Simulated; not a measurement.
Reactions of BF2H4NOSi, SMILES `NB(O)[SiH](F)F`.

Computed with an electronic-structure code on PBE0-D4/def2-TZVP structures; ΔE is electronic, products minus reactants. CBS: MP2 limit from def2 TZ/QZ plus the TZ coupled-cluster correction, frozen cores. This one scheme is used for every species, atoms too. For atomizations the MP2-based limit and the directly extrapolated one differ by several kJ/mol either way, and by 10 to 25 for some Ge, Se and Sn compounds, so smaller differences from it don't rank the levels. No spin–orbit coupling; open shells (•) take unrestricted orbitals. Spin–orbit coupling would lower the free atoms: a little for B, F, O, Si. Each species was taken in one conformer, which may not be the lowest.

(1) Order these by ΔE at CCSD(T)/CBS, lowest first. (An estimate is asked.)
A. `NB(O)[SiH](F)F` → `NB(O)F` + `F[SiH]`
B. `NB(O)[SiH](F)F` → B• + 2 F• + 4 H• + N• + O• + Si•
C. `NB(O)[SiH](F)F` + `BOCN` → `BOC[SiH](F)F` + `NB(N)O`
D. `NB(O)[SiH](F)F` + silanol → `NB(O)O[SiH3]` + `F[SiH2]F`
E. `NB(O)[SiH](F)F` + H₂ → `NB(O)[SiH2]F` + H–F
F. `NB(O)[SiH](F)F` → `F[Si]F` + `NBO`
G. `NB(O)[SiH](F)F` + `N[SiH](O)O` → `O[SiH](O)N[SiH](F)F` + `NBO`
H. `NB(O)[SiH](F)F` + CH₃NH₂ → `CNB(N)O` + `F[SiH2]F`

Largest T1 diagnostic: 0.015, for `F[SiH]`.

Results:

(1) D (-1.53 eV), C (-1.38 eV), G (-1.26 eV), H (-1.14 eV), F (+1.12 eV), E (+1.26 eV), A (+2.02 eV), B (+42.11 eV).

Wall-clock times of runs on species here (2 to 12 atoms): PBE0-D4/def2-TZVP relaxation (18 runs), 0.15 to 48 s each on 2 to 4 threads, plus one NVIDIA H100 GPU for one of the runs; PBE0-D4/def2-TZVP vibrational analysis (14 runs), 0.15 s to 2.7 min each on 2 to 4 threads. They ran on various AMD EPYC, Arm Neoverse and Intel Xeon processors (where recorded). Some hosts and some GPUs were shared with other jobs. The program was a development build.
